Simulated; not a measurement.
One change: `[CH3][Sn]([CH3])([OH])[OH]` becomes `[CH3][SnH]([OH])[OH]`.

PBE0-D4/def2-TZVP geometries, multiplicity 1. Each molecule was computed in one conformer, which needn't be the lowest.

Elements past krypton have def2 core potentials.

```csv
property,`[CH3][Sn]([CH3])([OH])[OH]`
HOMO energy (B3LYP/def2-TZVPP) / eV,-7.70
HOMO energy (ωB97M-V/def2-TZVPP) / eV,-10.22
HOMO–LUMO gap (ωB97M-V/def2-TZVPP) / eV,11.75
size of the dipole moment (B3LYP/def2-TZVPP) / D,1.31
size of the dipole moment (PBE/def2-TZVPP) / D,1.23
LUMO energy (ωB97M-V/def2-TZVPP) / eV,1.54
```

(1) What does the change do to each property? (Best estimate.)

Results:

(1) The calculation gave: 
```
                                        property  `[CH3][SnH]([OH])[OH]`  shift
             HOMO energy (B3LYP/def2-TZVPP) / eV                   -7.96  -0.26
           HOMO energy (ωB97M-V/def2-TZVPP) / eV                  -10.56  -0.34
         HOMO–LUMO gap (ωB97M-V/def2-TZVPP) / eV                   12.05   0.30
size of the dipole moment (B3LYP/def2-TZVPP) / D                    1.17  -0.14
  size of the dipole moment (PBE/def2-TZVPP) / D                    1.10  -0.13
           LUMO energy (ωB97M-V/def2-TZVPP) / eV                    1.49  -0.05
```

With PBE0 the HOMO falls by 0.27 eV and the LUMO falls by 0.06 eV, so the gap widens by about 0.21 eV. PBE moves the HOMO by -0.20 eV and ωB97M-V by -0.34 eV. The zero-point energy changes by -76.3 kJ/mol with -9 modes. Dipoles are sizes alone; their direction can turn.

Positive LUMOs are unbound, so they and the gaps depend on the basis.

B3LYP here is the variant with VWN-RPA as its local correlation; programs differ in this.

Wall-clock times of runs on species here (10 to 13 atoms): PBE0-D4/def2-TZVPP single point (2 runs), 2.2 to 4.5 s each; B97M-V/def2-TZVPP single point (2 runs), 7.5 to 14 s each; wB97M-V/def2-TZVPP single point (2 runs), 8.5 to 19 s each; PBE0-D4/def2-TZVP relaxation (2 runs), 83 s to 2.2 min each; PBE0-D4/def2-TZVP vibrational analysis (2 runs), 1.7 to 4.9 min each. They ran on 4 threads of Arm Neoverse V2 (where recorded). Some hosts were shared with other jobs. The program was a development build.
